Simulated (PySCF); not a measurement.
Several molecules and their computed UV-vis stick spectra, shuffled. Method used: TDDFT CAM-B3LYP/def2-SVPD, vertical, gas phase, core orbitals frozen in the response (PySCF). Geometries: GFN2-xTB; one conformer of each isolated species. Triplets are in the Tamm–Dancoff approximation.

A. `O=CO[SiH]1SCCS1`
B. `C=CSC`
C. `CC(C)=S`
D. `N#CCOC(F)(F)F`
E. `P[Si](P)(P)P`

Lowest singlet levels (six at most, fewer where fewer were computed) with oscillator strengths:

1. 5.83 eV (f 0.093); 6.10 eV (f 0.017); 6.16 eV (f 0.060); 6.19 eV (f 0.006); 6.28 eV (f 0.005); 6.42 eV (f 0.127); T1 4.78 eV
2. 7.35 eV (f 0.001); 8.02 eV (f 0.007); 8.36 eV (f 0.001); 8.64 eV (f 0.008); 9.26 eV (f 0.006); 9.35 eV (f 0.004); T1 6.29 eV
3. 5.28 eV (f 0.000); 5.48 eV (f 0.005); 5.73 eV (f 0.001); 6.35 eV (f 0.016); 6.50 eV (f 0.012); 6.93 eV (f 0.008); T1 4.91 eV
4. 2.58 eV (f 0.000); 5.83 eV (f 0.282); 5.96 eV (f 0.069); 6.49 eV (f 0.000); 6.62 eV (f 0.013); 7.21 eV (f 0.000); T1 2.12 eV
5. 5.49 eV (f 0.001); 5.92 eV (f 0.273); 6.03 eV (f 0.005); 6.47 eV (f 0.017); 6.95 eV (f 0.010); 7.17 eV (f 0.016); T1 3.96 eV

**Question.** Which spectrum belongs to which structure?

**Answer.** 1 = E, 2 = D, 3 = A, 4 = C, 5 = B.
- A: S1 at 5.28 eV, HOMO→LUMO (84%); Löwdin shares by element: HOMO sulfur 75%, carbon 7% or more, silicon 7%; LUMO sulfur 50%, silicon 15%, carbon 8% or more (atoms not listed hold the other 26%); HOMO -8.57 and LUMO 0.25 eV.
- B: S1 at 5.49 eV, HOMO→LUMO (78%); Löwdin shares by element: HOMO sulfur 50%, carbon 43%; LUMO sulfur 43%, hydrogen 16% or more, carbon 15% or more (atoms not listed hold the other 26%); HOMO -7.51 and LUMO 1.17 eV.
- C: S1 at 2.58 eV, HOMO→LUMO (99%); S1 has the pattern of n→π* at C=S; HOMO -7.65 and LUMO -0.82 eV; point group C2v, 3 of its 6 listed states under f = 0.0005.
- D: S1 at 7.35 eV, HOMO→LUMO (77%), HOMO→LUMO+1 (9%); Löwdin shares by element: HOMO nitrogen 44%, carbon 42% or more, oxygen 4%; LUMO carbon 40% or more, nitrogen 24%, oxygen 14% (atoms not listed hold the other 22%); HOMO -11.74 and LUMO 0.40 eV.
- E: S1 at 5.83 eV, HOMO→LUMO (93%); Löwdin shares by element: HOMO phosphorus 72% or more, silicon 10% (atoms not listed hold the other 17%); LUMO phosphorus 51% or more, silicon 13% (atoms not listed hold the other 35%); HOMO -8.28 and LUMO 0.27 eV.

Cost: 5 timed runs behind this (TDDFT CAM-B3LYP/def2-SVPD; inputs of 10 to 14 atoms) took 8.5 to 61 s of wall time each (median 26 s), on one thread (processor not recorded).
